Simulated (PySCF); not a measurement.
**A series of derivatives of Boranamine**

Parent skeleton `[BH2:1][NH2:2]`; one hydrogen on atom 2 is replaced by X. Hydrogens on one atom are averaged.

- PBE0-D3(BJ)/def2-SVP geometry
- shieldings: GIAO PBE0/pcSseg-1
- run in PySCF
- single conformer, relativity neglected, no solvent model, equivalent nuclei averaged

Referencing at the same level of theory: BF3·OEt2 for 11B (σref 100.73); 15N (σref 265.67) vs NH3; TMS for 1H (σref 31.27).

Parent (X = H): B1 38.1, N2 124.0, H(B1) 4.81 ppm. Effects are Δδ = δ(X) − δ(H), positive for deshielding.

(1) Give Δδ (ppm) for X = Ph, allyl, cPr, cBu, iPr, BMe2.

(2) Which position responds most, and to which substituents?

## Answers

(1) 
```csv
X,SMILES,B1,N2,H(B1)
Ph,BNc1ccccc1,-2.0,+47.2,+0.50
allyl,BNCC=C,+0.3,+19.6,-0.03
cPr,BNC1CC1,-1.7,+36.7,-0.03
cBu,BNC1CCC1,-1.9,+49.1,-0.20
iPr,BNC(C)C,-2.0,+50.2,-0.15
BMe2,BNB(C)C,+8.6,+66.8,+0.73
```

(2) N2: from +19.6 ppm with allyl to +66.8 ppm with BMe2.

Experimental scales use liquid or dissolved standards, which lie at an offset from isolated NH3 (liquid NH3: subtract about 20 ppm). Unscaled 15N shifts of sp2 nitrogen come out 20 to 40 ppm too high even then.

Timing: 7 timed runs behind this (PBE0/pcSseg-1 NMR shielding; inputs of 6 to 16 atoms) took 2.1 to 29 s of wall time each (median 23 s), on one thread of various Arm Neoverse and Intel Xeon processors. The hosts were shared with other jobs, which can slow a run.
